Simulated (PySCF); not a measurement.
Magnetic susceptibility: `C1[C@](C)(O)CC=CC1`, C₇H₁₂O

Molfile (atoms numbered from 1):
```
C7H12O
     RDKit          3D

 20 20  0  0  0  0  0  0  0  0999 V2000
   -2.1043    0.2115    0.6534 C   0  0  0  0  0  0  0  0  0  0  0  0
   -0.6318   -0.1372    0.3997 C   0  0  1  0  0  0  0  0  0  0  0  0
   -0.1816   -1.0533    1.3848 O   0  0  0  0  0  0  0  0  0  0  0  0
   -0.4700   -0.7270   -1.0115 C   0  0  0  0  0  0  0  0  0  0  0  0
    0.9615   -0.7759   -1.4526 C   0  0  0  0  0  0  0  0  0  0  0  0
    1.9365   -0.1208   -0.8469 C   0  0  0  0  0  0  0  0  0  0  0  0
    1.7220    0.7337    0.3609 C   0  0  0  0  0  0  0  0  0  0  0  0
    0.2516    1.1090    0.5235 C   0  0  0  0  0  0  0  0  0  0  0  0
   -2.2285    0.5568    1.6772 H   0  0  0  0  0  0  0  0  0  0  0  0
   -2.7331   -0.6659    0.5044 H   0  0  0  0  0  0  0  0  0  0  0  0
   -2.4350    0.9954   -0.0224 H   0  0  0  0  0  0  0  0  0  0  0  0
   -0.7039   -1.8595    1.3138 H   0  0  0  0  0  0  0  0  0  0  0  0
   -0.8920   -1.7377   -1.0331 H   0  0  0  0  0  0  0  0  0  0  0  0
   -1.0454   -0.1257   -1.7226 H   0  0  0  0  0  0  0  0  0  0  0  0
    1.1622   -1.3888   -2.3213 H   0  0  0  0  0  0  0  0  0  0  0  0
    2.9551   -0.2049   -1.1998 H   0  0  0  0  0  0  0  0  0  0  0  0
    2.3337    1.6368    0.2961 H   0  0  0  0  0  0  0  0  0  0  0  0
    2.0460    0.1750    1.2436 H   0  0  0  0  0  0  0  0  0  0  0  0
    0.0918    1.5680    1.4998 H   0  0  0  0  0  0  0  0  0  0  0  0
   -0.0399    1.8208   -0.2501 H   0  0  0  0  0  0  0  0  0  0  0  0
  1  2  1  0
  2  3  1  1
  2  4  1  0
  4  5  1  0
  5  6  2  0
  6  7  1  0
  7  8  1  0
  8  2  1  0
  1  9  1  0
  1 10  1  0
  1 11  1  0
  3 12  1  0
  4 13  1  0
  4 14  1  0
  5 15  1  0
  6 16  1  0
  7 17  1  0
  7 18  1  0
  8 19  1  0
  8 20  1  0
M  END
```

Computed, not measured: GIAO BHandHLYP/pcSseg-1 magnetisability, rotational g tensor and spin-rotation constants, non-relativistic, gas phase in PySCF 2.14.0. Geometry: GFN2-xTB.

Q: How diamagnetic is it, and how anisotropic?

A: Isotropic -1334 × 10⁻³⁰ J/T², or -80.4 × 10⁻⁶ cm³/mol; principal values -1433, -1309, -1262 × 10⁻³⁰ J/T², anisotropy 153 × 10⁻³⁰ J/T² (root of half the summed squared differences of the principal values). The susceptibility is in cgs units.

Q: Split it along the inertial axes a, b, c into diamagnetic and paramagnetic parts about the centre of mass, with the quadrupole moment.

A: 
```
axis  χ (10⁻⁶ cm³/mol)  diamagnetic (10⁻⁶ cm³/mol)  paramagnetic (10⁻⁶ cm³/mol)  summed x² of all electrons (Å²)  quadrupole Θ (D Å)
   a             -78.7                      -495.3                        416.6                            139.6               +1.19
   b             -76.2                      -777.7                        701.6                             73.0               +1.12
   c             -86.2                      -902.2                        816.0                             43.7               -2.30
```
Anisotropies 2χaa − χbb − χcc = +5.1 and 2χbb − χaa − χcc = +12.5 × 10⁻⁶ cm³/mol. Θ is traceless in Buckingham's convention.

Q: And the rotational g tensor?

A: 
```
axis  rotational constant (GHz)        g  nuclear part  electronic part
   a                     3.2831  -0.0155        0.6270          -0.6426
   b                     1.8667  -0.0110        0.6043          -0.6152
   c                     1.5895  -0.0003        0.6090          -0.6093
```
Asymmetric top; isotopes 12C, 1H, 16O; no vibrational averaging.

Time and hardware: the PySCF run behind this (20 atoms in its input) needed 37 s of wall time on one thread of Intel Xeon 6975P-C, with a peak memory of 0.97 GiB. The host was shared with other jobs.
